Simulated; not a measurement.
(1) Predict a relaxed structure of Ni(CO)4 (NiC4O4), charge 0, singlet, at PBE-D4/def2-SVP.

## Answers

(1) 
```xyz
9

Ni    0.001   -0.001    0.002
C    -0.324   -0.993    1.488
O    -0.538   -1.622    2.432
C     1.709    0.614    0.042
O     2.794    1.005    0.063
C    -1.147    1.404   -0.049
O    -1.874    2.299   -0.085
C    -0.235   -1.028   -1.476
O    -0.385   -1.678   -2.417
```
Point group Td (tolerance 0.1 Å). The metal has 4 neighbours: C 1.82 Å, C 1.82 Å, C 1.81 Å, C 1.82 Å. This is one stationary point.

The restricted singlet is unstable towards broken spin symmetry in Hartree–Fock (as tested in another run); at PBE-D4/def2-SVP this wasn't settled.

Cost: the PBE-D4/def2-SVP relaxation behind this (9 atoms in its input) took 1.6 s of wall time on 4 threads of AMD EPYC 9R45. The host was shared, so the time is rough. The program was a development build.
